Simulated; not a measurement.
Species: Mn+. Configuration: [Ar] 3d6 (not the ground configuration). All-electron calculation, non-relativistic Kohn-Sham, XLYP, spin-polarised, spherical densities, point nucleus; open shells are filled with parallel spins first. Program: a radial shooting solver on a logarithmic mesh with Libxc functionals.

Normalised radial functions P(r) = r R(r), r in bohr:

r,3s down,3d up
0.002308,0.0600,0.0000
0.002644,0.0681,0.0000
0.003029,0.0773,0.0000
0.00347,0.0876,0.0000
0.003976,0.0990,0.0000
0.004555,0.1118,0.0000
0.005177,0.1250,0.0000
0.005931,0.1405,0.0000
0.006795,0.1573,0.0000
0.007785,0.1756,0.0001
0.00892,0.1953,0.0001
0.01022,0.2161,0.0001
0.01171,0.2379,0.0002
0.01341,0.2601,0.0003
0.01537,0.2824,0.0004
0.01761,0.3038,0.0006
0.02017,0.3233,0.0008
0.02311,0.3398,0.0012
0.02627,0.3509,0.0018
0.03009,0.3564,0.0026
0.03448,0.3532,0.0037
0.0395,0.3390,0.0054
0.04525,0.3112,0.0078
0.05184,0.2677,0.0112
0.0594,0.2066,0.0159
0.06805,0.1268,0.0224
0.07796,0.0288,0.0313
0.08932,-0.0850,0.0434
0.1023,-0.2099,0.0595
0.1172,-0.3379,0.0808
0.1343,-0.4582,0.1084
0.1527,-0.5522,0.1410
0.1749,-0.6170,0.1840
0.2004,-0.6306,0.2362
0.2296,-0.5798,0.2979
0.263,-0.4570,0.3687
0.3013,-0.2629,0.4472
0.3452,-0.0085,0.5307
0.3955,0.2838,0.6152
0.4532,0.5829,0.6958
0.5192,0.8527,0.7670
0.5948,1.0592,0.8226
0.6815,1.1761,0.8571
0.7807,1.1920,0.8671
0.8874,1.1209,0.8538
1.017,0.9751,0.8175
1.165,0.7874,0.7626
1.334,0.5898,0.6938
1.529,0.4088,0.6159
1.752,0.2609,0.5333
2.007,0.1523,0.4496
2.299,0.0805,0.3679
2.634,0.0381,0.2910
3.018,0.0159,0.2213
3.457,0.0057,0.1610
3.961,0.0018,0.1112
4.502,0.0005,0.0743
5.158,0.0001,0.0450
5.909,0.0000,0.0248
6.77,0.0000,0.0123
7.756,0.0000,0.0055
8.886,0.0000,0.0021
10.18,0.0000,0.0007

3s down: eigenvalue -84.488 eV, 2 radial nodes at r = 0.0808, 0.347 bohr, <r> = 0.868 bohr, 90 % of the charge inside 1.30 bohr. 3d up: eigenvalue -11.877 eV, 0 radial nodes, <r> = 1.27 bohr, 90 % of the charge inside 2.26 bohr.

The calculation behind this needed 0.16 s of wall time on one thread (processor not recorded).
